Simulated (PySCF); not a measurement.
Results of a calculation; reference values are marked as such.
# AsF3(+)

AsF3(+) is a small molecule, charge +1, doublet. The structure was relaxed in the gas phase by PBE0-D3(BJ)/def2-SVP. Frequencies by PBE0-D3(BJ)/def2-SVP show no clear imaginary mode.

SMILES: F[As](F)F (charge +1)

Coordinates in Å:
```
As1    -0.148    0.162    0.416
F2      0.510    1.374   -0.530
F3      1.030   -1.015    0.585
F4     -1.392   -0.521   -0.471
```

EPR values by unrestricted B3LYP, def2-TZVP-core on As, pcH-1 on F (-core: s and p functions uncontracted, three tight s functions added).

**Question.** Predict g and the largest hyperfine couplings. Where does the spin sit?

**Answer.** g = 2.0005, 2.0006, 2.0047. The spin sits on As1 (55 %, bonded to 3 F) by Mulliken populations.
```csv
atom,isotope,isotropic (MHz),"dipolar, principal values (MHz)"
As1,75As,3193.3,"-140.4, -140.4, 280.8"
F3,19F,94.1,"-336.8, -329.9, 666.6"
F4,19F,93.9,"-336.6, -329.6, 666.2"
F2,19F,94.0,"-336.4, -329.5, 665.9"
```

Hyperfine couplings lack scalar relativity, which matters from Cu on.

Of two timed runs behind this (inputs of 4 atoms), the shorter needed 29 s of wall time and the longer 70 s, on one thread of Intel Xeon 6975P-C. The hosts were shared with other jobs, which can slow a run.
